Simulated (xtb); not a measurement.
xtb input (GFN1-xTB):

```bash
xtb mol.xyz --gfn 1 --opt tight --chrg 0 --uhf 5
```
mol.xyz:
```
2

Mo    -0.00000000    -0.00000000    -0.66215905
Cl     0.00000000     0.00000000     1.63592236
```

End of the output:

```
         :::::::::::::::::::::::::::::::::::::::::::::::::::::
         ::                     SUMMARY                     ::
         :::::::::::::::::::::::::::::::::::::::::::::::::::::
         :: total energy              -6.151031197588 Eh    ::
         :: gradient norm              0.000000049824 Eh/a0 ::
         :: HOMO-LUMO gap              1.896272659771 eV    ::
         ::.................................................::
         :: SCC energy                -6.158608534104 Eh    ::
         :: -> electrostatic           0.024137022546 Eh    ::
         :: repulsion energy           0.008073377398 Eh    ::
         :: dispersion energy         -0.000496040882 Eh    ::
         :: halogen bond corr.         0.000000000000 Eh    ::
         :: add. restraining           0.000000000000 Eh    ::
         :: total charge               0.000000000000 e     ::
         :::::::::::::::::::::::::::::::::::::::::::::::::::::

           -------------------------------------------------
          |                Property Printout                |
           -------------------------------------------------

    * Orbital Energies and Occupations

         #    Occupation            Energy/Eh            Energy/eV
      -------------------------------------------------------------
         1        2.0000           -0.9347148             -25.4349
         2        2.0000           -0.5201615             -14.1543
         3        2.0000           -0.5005186             -13.6198
         4        2.0000           -0.5005186             -13.6198
         5        1.0000           -0.3769185             -10.2565
         6        1.0000           -0.3715403             -10.1101
         7        1.0000           -0.3715403             -10.1101
         8        1.0000           -0.3583014              -9.7499
         9        1.0000           -0.3583014              -9.7499 (HOMO)
        10                         -0.2886146              -7.8536 (LUMO)
        11                         -0.1839852              -5.0065
        12                         -0.1839852              -5.0065
        13                         -0.0597508              -1.6259
        14                         -0.0597508              -1.6259
        15                         -0.0501287              -1.3641
        16                         -0.0357750              -0.9735
        17                         -0.0357750              -0.9735
        18                          0.1956551               5.3240
      -------------------------------------------------------------
                  HL-Gap            0.0696867 Eh            1.8963 eV
             Fermi-level           -0.3810883 Eh          -10.3699 eV

  Mulliken/CM5 charges         n(s)   n(p)   n(d)
     1Mo    0.11549  0.19420   0.732  0.371  4.782
     2Cl   -0.11549 -0.19420   1.876  5.247 -0.008

Wiberg/Mayer (AO) data.
largest (>0.10) Wiberg bond orders for each atom

 ---------------------------------------------------------------------------
     #   Z sym  total        # sym  WBO       # sym  WBO       # sym  WBO
 ---------------------------------------------------------------------------
     1  42 Mo   1.479 --     2 Cl   1.479
     2  17 Cl   1.479 --     1 Mo   1.479
 ---------------------------------------------------------------------------

Topologies differ in total number of bonds
Writing topology from bond orders to xtbtopo.mol

 dipole moment from electron density (au)
     X       Y       Z
  -0.0000  -0.0000  -1.3294  total (Debye):    3.379

           -------------------------------------------------
          |                Geometry Summary                 |
           -------------------------------------------------

      molecular mass/u    :      131.4127261
   center of mass at/Å    :        0.0000000       0.0000000      -0.0261826
  moments of inertia/u·Å² :        0.0000000E+00   0.1285800E+03   0.1285800E+03
rotational constants/cm⁻¹ :             Infinity   0.1311062E+00   0.1311062E+00
Note: The following floating-point exceptions are signalling: IEEE_DIVIDE_BY_ZERO IEEE_UNDERFLOW_FLAG IEEE_DENORMAL
normal termination of xtb

optimized geometry written to: xtbopt.xyz

           -------------------------------------------------
          | TOTAL ENERGY               -6.151031197588 Eh   |
          | GRADIENT NORM               0.000000049824 Eh/α |
          | HOMO-LUMO GAP               1.896272659771 eV   |
           -------------------------------------------------

------------------------------------------------------------------------
------------------------------------------------------------------------
 total:
 SCF:
 ANC optimizer:
```
